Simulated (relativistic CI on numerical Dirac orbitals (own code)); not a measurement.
Calculated at this level of theory: Dirac-Coulomb-Breit CI, separate exchange-only KLI orbitals for each configuration, model QED (radiative potential, 1s self-energy scaled to tabulated hydrogen-like ionisation energies), unscaled Slater integrals (own radial code, finite nucleus).

The strongest absorption lines from the ground level of an ion, among the configurations computed and to levels below about 990 eV (vacuum wavelength in Å, gf): 26.497 (0.2), 35.403 (1.2), 48.176 (3.8), 75.512 (3.2), 98.756 (0.031).

**Question.** Which ion is it?
A. Sg³⁸⁺
B. Fm³⁰⁺
C. Bk²⁹⁺
D. Fm³²⁺

**Answer.** D. Fm³²⁺ has 68 electrons and the ground level 5s2.5p6 1S_0; the strongest line goes to 5s2.5p5.5d 1P°_1. The pattern of lines fixes the number of electrons, and along that sequence the line energies rise steadily with the charge (about as its square where n changes within one kind of shell, about linearly where n is kept but much faster in heavy ions where fine structure, which grows about as Z⁴, sets the gap, and irregularly where shells cross), which fixes Z. Configurations outside the model, such as inner-shell arrays, can give stronger lines. At this charge energies of transitions that change n are usually good to better than 1 %, and those within a shell (Δn = 0) to a few per cent.

LS names give the leading component of a level, which can be under half, so a name can repeat, a term be missing and a line seem to break the LS rules.

Cost: the calculation behind this took 2.2 s (wall time) on one thread of Arm Neoverse N1. The host was shared with other jobs, which can slow a run.
